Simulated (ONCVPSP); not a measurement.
actinium, ONCV: configuration errors across variants

ONCVPSP 4.0.1 input, shortened (lines: element, Z, core and valence counts, functional; n l f; lmax; l rc ep ncon nbas qcut; lloc lpopt rc5 dvloc0; l nproj debl; icmod fcfact rcfact), Wu-Cohen, fully relativistic:

```
  Ac 89.00   13    4  -118130      upf
    1    0    2.00
    2    0    2.00
    2    1    6.00
    3    0    2.00
    3    1    6.00
    3    2   10.00
    4    0    2.00
    4    1    6.00
    4    2   10.00
    4    3   14.00
    5    0    2.00
    5    1    6.00
    5    2   10.00
    6    0    2.00
    6    1    6.00
    6    2    1.00
    7    0    2.00
    3
    0    2.65    0.00    5    8    4.70
    1    3.35    0.00    4    7    5.10
    2    4.00    0.00    3    8    3.40
    3    3.30    0.04    3    6    3.10
    4    5    1.90    2.00
    0    2    1.80
    1    2    1.30
    2    2    3.60
    3    1    2.30
    0    0.00    0.00
```

Open shells are filled in proportion to 2j + 1.

All-electron excitation energies from the reference (eV): (1) 6s2 6p6 6d1 7s1 6.297; (2) 6s2 6p6 6d1 7s0 17.477; (3) 6s2 6p6 6d2 7s1 1.768.

3 further variants failed, have other tests or too few solved ones, and are left out.

Errors AE − PS in meV (a dash: test not solved or not reliable):

```
     change   (1)   (2)   (3)  bound ghosts  GHOST(+) flags above zero
       base  -0.8  -6.0  -0.8          none                          s
s: qcut 2.8  -1.5   -11  -3.2          none                       none
s: qcut 3.5  -1.2  -8.7  -2.2          none                          s
  s: qcut 4  -1.0  -7.4  -1.5          none                          s
s: qcut 5.2  -0.6  -5.2  -0.4          none                          s
```

Task: Give the same row for: s: qcut 4.5.

Result: -0.8, -6.3, -1.0; bound ghosts: none; GHOST(+) flags above zero: s.

Run times: 4 timed runs behind this needed 7 s of wall time each, on one thread (processor not recorded).
